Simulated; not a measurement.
Reaction (silylene formation by 1,1-elimination): `C=C[SiH]([SiH3])Cl` → `C=C[SiH3]` + `[SiH]Cl`

Program: an electronic-structure code. Geometries: PBE0-D4/def2-TZVP. ΔE: electronic, gas phase. CBS: MP2 limit from def2 TZ/QZ plus the TZ coupled-cluster correction, frozen cores. This one scheme is used for every species. One conformer a species, not always the lowest.

| species | CCSD(T)/def2-TZVPP energy (Eh) |
| --- | --- |
| `C=C[SiH]([SiH3])Cl` | -1118.13574 |
| `C=C[SiH3]` | -368.69416 |
| `[SiH]Cl` | -749.36676 |

Problem. Work out ΔE.

Solution. ΔE = (-368.69416) + (-749.36676) − (-1118.13574) = 0.07482 Eh = +196.4 kJ/mol. CCSD(T)/CBS gives +202.8 kJ/mol.

Largest T1 diagnostic among the species: 0.013.

Leaving LDA and LC-ωPBE aside and taking each functional with its dispersion term where it has one, the values, not all of them listed here, spread over 39.7 kJ/mol, from BLYP-D4 to r2SCAN0-D4. LDA lies +31.5 kJ/mol from PBE without D4. At CCSD(T), def2-SVP lies −17.4 kJ/mol from the extrapolated value and def2-TZVPP −6.4 kJ/mol. The D4 term adds +17.8 kJ/mol with B3LYP and +10.1 kJ/mol with PBE0; it sums over pairs of atoms, weighted by their polarisabilities, and B3LYP, whose exchange is more repulsive, gets the larger term.

B3LYP here is the variant with VWN-RPA as its local correlation; programs differ in this.

Wall-clock times of runs on species here (3 to 12 atoms): CCSD(T)/def2-SVP single point (3 runs), 0.55 to 3.7 s each; PBE0-D4/def2-TZVPP single point (3 runs), 0.91 to 2.8 s each; PBE0-D4/def2-TZVP relaxation (3 runs), 5.5 to 27 s each; PBE0-D4/def2-TZVP vibrational analysis (3 runs), 11 s to 2.4 min each. They ran on 2 to 4 threads of Intel Xeon Platinum 8581C (where recorded). Some hosts were shared, and the program was a development build.
